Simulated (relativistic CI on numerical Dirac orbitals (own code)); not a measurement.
Calculated at this level of theory: Dirac-Coulomb-Breit CI, KLI orbitals optimised for each configuration, model QED, unscaled Slater integrals (own radial code, finite nucleus).

Configurations in the expansion (outside the closed core 1s2): 2s2 2p5, 2s 2p6, 2s2 2p4 3s, 2p6 3s, 2s2 2p4 3p, 2p6 3p, 2s2 2p4 3d, 2p6 3d, 2s 2p5 3s, 2s 2p5 3p, 2s 2p5 3d, 2s2 2p4 4s, 2s2 2p4 4p, 2s2 2p4 4d, 2s2 2p4 4f, 2s2 2p3 3s2, 2s2 2p3 3s 3p, 2s2 2p4 5s, 2s2 2p3 3s 3d, 2s2 2p4 5p, 2s2 2p3 3p2, 2s2 2p4 5d, 2s 2p5 4s, 2s2 2p4 5f, 2s2 2p4 5g, 2s 2p5 4p, 2s2 2p3 3p 3d, 2s 2p5 4d, 2s 2p5 4f, 2s 2p4 3s2, 2s2 2p3 3d2, 2s 2p4 3s 3p, 2s 2p4 3s 3d, 2s 2p4 3p2, 2s 2p5 5s, 2s 2p4 3p 3d. Levels of other configurations are missing.

At this charge energies of transitions that change n are usually good to better than 1 %, and those within a shell (Δn = 0) to a few per cent.

Outline of the computed level scheme of Fr LXXIX. Lowest level of each configuration: 2s2 2p5 2P°_3/2 at 0.0 eV; 2s 2p6 2S_1/2 at 3604.5 eV; 2s2 2p4 3s 4P_5/2 at 11708.7 eV; 2s2 2p4 3p 4P°_3/2 at 11887.9 eV; 2s2 2p4 3d 4D_3/2 at 12913.7 eV; 2s 2p5 3s 4P°_5/2 at 15241.7 eV; 2s 2p5 3p 2D_5/2 at 15427.1 eV.

Some strong electric-dipole decays among the lowest 45 levels: 2s2 2p4 3d 2P_3/2 → 2s2 2p5 2P°_3/2 (3.9e+15 s⁻¹); 2s2 2p4 3d 2D_5/2 → 2s2 2p5 2P°_3/2 (3.4e+15 s⁻¹); 2s2 2p4 3d 2D_5/2 → 2s2 2p5 2P°_3/2 (2.0e+15 s⁻¹); 2s2 2p4 3d 2P_1/2 → 2s2 2p5 2P°_3/2 (1.5e+15 s⁻¹); 2s 2p5 3p 2P_1/2 → 2s2 2p5 2P°_3/2 (1.1e+15 s⁻¹); 2s 2p5 3p 2D_5/2 → 2s2 2p5 2P°_3/2 (1.0e+15 s⁻¹); 2s2 2p4 3d 4P_1/2 → 2s2 2p5 2P°_3/2 (7.9e+14 s⁻¹); 2s 2p5 3p 2D_3/2 → 2s2 2p5 2P°_3/2 (6.4e+14 s⁻¹).

LS names give the leading component of a level, which can be under half, so a name can repeat, a term be missing and a line seem to break the LS rules.

The calculation behind this took 4.7 s on one thread (processor not recorded).
